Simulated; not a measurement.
All-electron atom: Pa46+ in [Kr] 4d9. Calculated with a radial shooting solver on a logarithmic mesh with Libxc functionals: non-relativistic Kohn-Sham, LDA (Slater exchange, Perdew-Wang correlation), spin-unpolarised, spherical densities, point nucleus; relativity is left out, which matters for an element this heavy.

Unscreened Slater integrals over Kohn-Sham orbitals (eV).

integral    value
F0(4d,4d)  75.019
F2(4d,4d)  38.320
F4(4d,4d)  26.131
F0(4d,4p)  73.431
F2(4d,4p)  37.570
G1(4d,4p)  45.421
G3(4d,4p)  29.442
F0(4d,4s)  72.899
G2(4d,4s)  34.518
F0(4d,3d)  95.927
F2(4d,3d)  28.639
F4(4d,3d)  14.421
G0(4d,3d)  8.8407
G2(4d,3d)  11.435
G4(4d,3d)  9.0845
F0(4p,4p)  72.209
F2(4p,4p)  37.726
F0(4p,4s)  71.718
G1(4p,4s)  48.224
F0(4p,3d)  91.961
F2(4p,3d)  25.784
G1(4p,3d)  8.2553
G3(4p,3d)  8.3281
F0(4s,4s)  71.288
F0(4s,3d)  90.487
G2(4s,3d)  7.7805
F0(3d,3d)  174.56
F2(3d,3d)  90.008
F4(3d,3d)  58.161

Derived for the open shells (J is the average intra-shell exchange parameter used in DFT+U). 4d: Racah B = F2/49 - 5 F4/441 = 0.4858 eV, C = 35 F4/441 = 2.074 eV, C/B = 4.27, F4/F2 = 0.682, J = (F2 + F4)/14 = 4.604 eV.

Run time: the calculation behind this took 0.07 s (wall time) on one thread (processor not recorded).
